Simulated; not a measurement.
Reactions of CH₇AsOSi (`OC([SiH3])[AsH2]`).

Gas-phase electronic energies from the program, PBE0-D4/def2-TZVP geometries. CBS: MP2 limit from def2 TZ/QZ plus the TZ coupled-cluster correction, frozen cores. This one scheme is used for every species. For As outer-core shells are correlated without core-valence functions, which leaves a few kJ/mol of doubt a bond. Scalar relativity is left out up to krypton. Each species was taken in one conformer, which may not be the lowest.

(1) Order these by ΔE at CCSD(T)/CBS, lowest first. (Estimate.)
A. `OC([SiH3])[AsH2]` + BH₃ → `BC(O)[SiH3]` + `[AsH3]`
B. `OC([SiH3])[AsH2]` + `C[SiH](O)[SiH3]` → `C[SiH]([SiH3])[AsH2]` + `OC(O)[SiH3]`
C. `OC([SiH3])[AsH2]` → `CO[AsH][SiH3]`
D. `OC([SiH3])[AsH2]` + `NC[SiH2]S` → `NC[SiH2]S[SiH3]` + `OC[AsH2]`
E. `OC([SiH3])[AsH2]` + `O[SiH2]O` → `O[AsH2]` + `O[SiH2]C(O)[SiH3]`
F. `OC([SiH3])[AsH2]` + `C[O][AlH2]` → `CO[AsH2]` + `O[CH]([AlH2])[SiH3]`
G. `OC([SiH3])[AsH2]` → `C[SiH2][AsH]O`
H. `OC([SiH3])[AsH2]` → `O[SiH2]C[AsH2]`

Largest T1 diagnostic: 0.013, for `BC(O)[SiH3]`.

## Answers

(1) H (-208.9 kJ/mol), G (-132.1 kJ/mol), D (-69.0 kJ/mol), A (-48.3 kJ/mol), C (-34.5 kJ/mol), B (+77.3 kJ/mol), E (+126.2 kJ/mol), F (+149.0 kJ/mol).

Wall-clock times of runs on species here: PBE0-D4/def2-TZVP vibrational analysis (12 runs), 3.5 s to 13 min each. They ran on 2 to 4 threads of various Arm Neoverse and Intel Xeon processors (where recorded). Some shared hosts; development build.
